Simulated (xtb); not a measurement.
Br$_{2}$Ge, triplet, at a GFN2-xTB geometry (the spin is typed, not shown lowest).

The xtb input:
```
$ xtb mol.xyz --gfn 0 --uhf 2 --json

# file mol.xyz
3

Ge     0.01662620     0.00626078     1.00353305
Br     1.08727208    -1.65040649    -0.46661885
Br    -1.10247318     1.64468236    -0.45089707
```

Problem. What does this run give for the total energy, partial charges in atom order?

Solution. 
| Quantity | Value |
|---|---|
| total energy | -9.2677 Eh |
| partial charges in atom order | Ge1 0.57, Br2 -0.28, Br3 -0.28 |
